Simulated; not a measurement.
Polarisabilities and homonuclear dispersion coefficients (atomic units). Calculated with a radial shooting solver on a logarithmic mesh with Libxc functionals: scalar-relativistic Kohn-Sham, exchange-only LDA, spin-polarised, spherical densities, finite nucleus; open shells are filled with parallel spins first (spin-orbit coupling, left out, can overturn this in heavy ions); Fermi nuclear charge, rms radius of each element as measured or else 0.836 A^(1/3) + 0.57 fm. Response by self-consistent Sternheimer equations with the Hartree and adiabatic exchange-only LDA kernel, the relativistic mass of each level held fixed and spin-orbit coupling left out. For heavy and open-shell atoms this level of theory can miss by tens of per cent. "Uncoupled" leaves out the induced potential. Quadrupole and octupole values are given only where no p, d or f shell is open.

species      configuration  alpha1 (bohr^3)  alpha1, uncoupled  alpha2 (bohr^5)  alpha3 (bohr^7)     C6      C8  recommended alpha1
K                 [Ar] 4s1            292.5              355.1             7327           274000   3930  575100       289.7 +/- 0.3
Np        [Rn] 5f4 6d1 7s2            157.9              325.6                -                -      -       -          151 +/- 20
Te       [Kr] 4d10 5s2 5p4            44.70              70.94                -                -  499.6       -            38 +/- 4
Co            [Ar] 3d7 4s2            54.37              100.2                -                -  460.1       -            55 +/- 4
Ho+          [Xe] 4f11 6s1            65.78              105.3                -                -  535.6       -                   -
Al+               [Ne] 3s2            23.92              42.19            136.2             1255  120.6    4157                   -

Recommended values: Schwerdtfeger and Nagle, table of static dipole polarisabilities (2023 update), measured or computed.

Cost: 6 timed runs behind this took 0.29 to 3.1 s of wall time each (median 1.4 s), on one thread (processor not recorded).
